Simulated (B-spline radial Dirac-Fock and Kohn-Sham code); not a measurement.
Z = 90 (thorium), transition energy 864 keV. The computed values come from a radial atomic solver: a Dirac-Hartree-Slater potential of the neutral atom with a Latter tail (no hole, which puts coefficients of high multipoles low close above an edge), finite nucleus with surface currents. Subshells that would emit electrons below 1 keV are left out.

**Question.** A pure transition shows α(K) = 0.166, L1/L2 = 4.90 and L1/L3 = 15.6. What is its multipolarity?
A. M4
B. M2
C. E4
D. M1
E. M3
F. E3
G. E1
H. E2

**Answer.** E. For comparison, α(K), L1/L2, L1/L3 are E1 0.00369, 8.21, 15.9; E2 0.00992, 2.07, 9.60; E3 0.0223, 1.05, 7.79; E4 0.0454, 0.722, 6.31; M1 0.0396, 8.61, 197; M2 0.0913, 6.60, 58.7; M4 0.291, 3.83, 6.56.
